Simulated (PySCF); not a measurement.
Compound: 4-fluorophenylboronic acid, C6H6BFO2.
Z-matrix (Å and degrees, PBE0-D3(BJ)/def2-SVP geometry), rows numbered from 1:
```
O 
B   1  1.3659
O   2  1.3656  1  123.88
C   2  1.5628  1  118.16  3  -179.97
C   4  1.4036  2  121.02  1   179.24
C   5  1.3917  4  121.54  2  -179.94
C   6  1.3903  5  118.59  4    -0.04
F   7  1.3328  6  119.10  5   179.98
C   7  1.3905  6  121.79  5     0.02
C   9  1.3919  7  118.63  6     0.03
H   1  0.9608  2  115.55  3    -0.15
H   3  0.9608  2  115.68  1    -0.08
H   5  1.0927  4  119.05  2     0.05
H   6  1.0916  5  122.10  4   179.94
H   9  1.0916  7  119.30  6  -179.99
H  10  1.0927  4  119.07  2    -0.03
```

Linear response at wB97X-D/def2-SVPD (PySCF, frozen core in the response, non-relativistic).

Static isotropic polarisability: 89.92 au (13.33 Å³), principal values 54.8, 95.5, 119.5 au.

(1) What is the polarisability at 1064 nm and at the sodium D line?

(2) What is the isotropic C6 coefficient between two such molecules, C6 = (3/π)∫α(iω)² dω?

(3) Which effective excitation energy ω̄ makes London's formula C6 = (3/4)α²ω̄ exact here?

(4) What molar refraction at the D line follows from R = (4π/3)·N_A·α′, with α′ the polarisability volume?

(5) How anisotropic is the static polarisability, by Δα² = ½[(α1 − α2)² + (α2 − α3)² + (α3 − α1)²]?

(6) What n − 1 at the D line would an ideal gas of it have at 273.15 K and 1 atm (2.6868 × 10¹⁹ cm⁻³), by n − 1 = 2π·N·α′?

(7) What three-body coefficient follows from the one-pole estimate C9 = (3/4)·α·C6?

Answers

(1) 90.97 au at 1064 nm (+1.2 %), 93.53 au at 589.3 nm (+4.0 %). The rise at 589.3 nm is 3.44 times that at 1064 nm; a pure ω² law gives 3.26. The lowest singlet lies at 234 nm, shorter than both wavelengths.

(2) 3202 au (Eh·bohr⁶) by a ten-point quadrature over imaginary frequencies, which is 1910 eV·Å⁶ or 185 J·nm⁶/mol.

(3) ω̄ = 4·C6/(3α²) = 0.528 Eh = 14.4 eV. A one-pole form α(ω) = α/(1 − ω²/ω̄²) fitted to the 1064 nm value gives 10.9 eV.

(4) α′ = 13.86 Å³ gives R = 34.96 cm³/mol, for isolated, non-vibrating species.

(5) Δα = 56.6 au, or 0.63 of the isotropic value.

(6) 23.40 × 10⁻⁴, a formal value whether or not that pressure can be reached.

(7) 216000 au. This is an estimate from the two numbers above, not a computed integral.

The run took 59 s of wall time on one thread of an Arm Neoverse V2, no GPU (shared host), and the process peaked at 1.2 GiB of memory. This is the whole response run at wB97X-D/def2-SVPD, SCF included.

One conformer stands for the species.

Note: wB97X-D ran without an empirical dispersion term, which enters the total energy and its gradient alone.
